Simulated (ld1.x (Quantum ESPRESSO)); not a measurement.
# Logarithmic derivatives: Fm, PAW

| Quantity | Value |
| --- | --- |
| Element | Fm (Z = 100) |
| Generator | ld1.x (Quantum ESPRESSO) 7.5 |
| Type | PAW |
| Functional | LDA (PZ) |
| Relativity | scalar-relativistic |
| Frozen core | [Rn] |
| Valence charge | 14 |
| Reference configuration | 5f12 6d0 7s0 7p0 (charge +2) |
| Partial waves | 7s (bound, empty): rcut 2.95, rcutus 3.20 bohr; 7s channel at 2.55 Ry: rcut 2.95, rcutus 3.20 bohr; 7p (bound, empty): rcut 2.85, rcutus 3.60 bohr; 7p channel at 2.9 Ry: rcut 2.85, rcutus 3.60 bohr; 6d (bound, empty): rcut 1.80, rcutus 2.45 bohr; 6d channel at 3.4 Ry: rcut 1.80, rcutus 2.45 bohr; 5f (bound): rcut 0.85, rcutus 1.05 bohr; 5f channel at -0.45 Ry: rcut 0.85, rcutus 1.05 bohr |
| Local potential | all-electron potential smoothed inside 2.80 bohr (lloc = -2) |
| Core correction | Bessel-smoothed model core, default radius (core density twice the valence density) |
| Augmentation charge | PSQ, inside the norm-conserving radii |

The phase is arctan(r·u′/u) with u = r·R(r), unwrapped; energies in Ry, scanned from -3 to 5 Ry. A pole is an energy at which the radial function vanishes at the test radius. The pseudo phase is shifted by a multiple of π to meet the all-electron one at the reference energy, and phase errors are pseudo minus all-electron; the curves can meet again beyond the range given. Levels narrower than the energy grid can be missing from the lists of poles.

| channel | radius (bohr) | reference energy (Ry) | poles, all-electron | poles, pseudo | unbroken range about the reference energy with phases within 0.05 rad | phase error 1 Ry above the reference energy (rad) |
| --- | --- | --- | --- | --- | --- | --- |
| s | 3.91 | -1.17 | -0.64, 3.31 | -0.64, 3.20, 3.79 | below 0.8 | -0.003 |
| p | 3.91 | -0.73 | -2.92, 0.45, 4.83 | 0.42, 4.20 | -2.8 to 2.3 | -0.005 |
| d | 3.91 | -0.97 | -0.75, 2.17 | -0.75, 2.17 | the whole range | -0.000 |
| f | 3.91 | -1.47 | -1.47, 1.15, 4.71 | -1.47, 1.15, 4.92 | below 2.4 | +0.000 |

Phases in the p channel:

```csv
E (Ry),all-electron,pseudo
-3.00,1.299,-1.756
-2.76,-1.743,-1.768
-2.52,-1.772,-1.784
-2.28,-1.795,-1.804
-2.04,-1.823,-1.830
-1.80,-1.861,-1.866
-1.56,-1.917,-1.922
-1.32,-2.012,-2.017
-1.08,-2.211,-2.215
-0.84,-2.774,-2.775
-0.60,-3.860,-3.862
-0.36,-4.357,-4.361
-0.12,-4.541,-4.546
0.12,-4.635,-4.640
0.36,-4.695,-4.700
0.60,-4.740,-4.746
0.84,-4.780,-4.787
1.08,-4.819,-4.827
1.32,-4.863,-4.873
1.56,-4.922,-4.934
1.80,-5.012,-5.028
2.04,-5.187,-5.213
2.28,-5.666,-5.714
2.52,-6.784,-6.808
2.76,-7.369,-7.370
3.00,-7.569,-7.569
3.24,-7.665,-7.667
3.48,-7.721,-7.726
3.72,-7.759,-7.769
3.96,-7.787,-7.806
4.20,-7.809,-7.854
4.44,-7.828,-10.260
4.68,-7.844,-10.935
4.92,-7.859,-10.972
```

Time and hardware: the calculation behind this took 2.3 s of wall time on one thread (processor not recorded).
